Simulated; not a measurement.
Reactions of H₇NOSiSn, SMILES `[NH2][SnH2][SiH2]O`.

Isolated molecules relaxed with PBE0-D4/def2-TZVP; ΔE leaves out vibrations. CCSD(T)/CBS is the MP2 limit (def2-TZVPP, def2-QZVPP) plus CCSD(T) − MP2 in def2-TZVPP, frozen cores. This one scheme is used for every species. DFT in def2-TZVPP. Elements past krypton have def2 core potentials. For Ge, Sn, Te outer-core shells are correlated without core-valence functions, which leaves a few kJ/mol of doubt a bond. Scalar relativity is left out up to krypton. Each species was taken in one conformer, which may not be the lowest.

| reaction | PBE-D4 (kJ/mol) | CCSD(T)/CBS(def2) (kJ/mol) |
| --- | --- | --- |
| `[NH2][SnH2][SiH2]O` + `B[Te]C` → `[BH2][SnH2][NH2]` + `C[Te][SiH2]O` | 87 | 68 |
| `[NH2][SnH2][SiH2]O` + SiH₄ → `O[SiH2][SnH2][SiH3]` + NH₃ | -33 | -30 |
| `[NH2][SnH2][SiH2]O` + H₂O → `[NH2][SnH2][OH]` + `O[SiH3]` | 28 | 8 |
| `[NH2][SnH2][SiH2]O` + `[SiH3][CH2][GeH2][SH]` → `O[SiH2][GeH2][SH]` + `[NH2][SnH2][CH2][SiH3]` | 31 | 23 |
| `[NH2][SnH2][SiH2]O` + H₂ → `[NH2][SnH3]` + `O[SiH3]` | 31 | 15 |
| `[NH2][SnH2][SiH2]O` + HCl → `[NH2][SnH2][Cl]` + `O[SiH3]` | -56 | -76 |
| `[NH2][SnH2][SiH2]O` → `N[SiH](O)[SnH3]` | -54 | -59 |
| `[NH2][SnH2][SiH2]O` + `ClC[SiH2]Cl` → `O[SiH2][SiH2]CCl` + `[NH2][SnH2][Cl]` | 35 | 32 |
| `[NH2][SnH2][SiH2]O` + `OC(O)O` → `O[SiH2]C(O)O` + `[NH2][SnH2][OH]` | 17 | -4 |
| `[NH2][SnH2][SiH2]O` + `C#CO` → `C#C[O][SnH2][NH2]` + `O[SiH3]` | -16 | -37 |

Largest T1 diagnostic: 0.015, for `B[Te]C`.

Wall times of runs on species here (2 to 13 atoms): PBE-D4/def2-TZVPP single point (24 runs), 0.1 to 5.5 s each on 2 to 4 threads; CCSD(T)/def2-TZVPP single point (24 runs), 0.1 s to 6 min each on 2 to 4 threads, plus one NVIDIA H100 GPU for one of the runs. They ran on various AMD EPYC, Arm Neoverse and Intel Xeon processors (where recorded). Some hosts and some GPUs were shared, so the times are rough. The program was a development build.
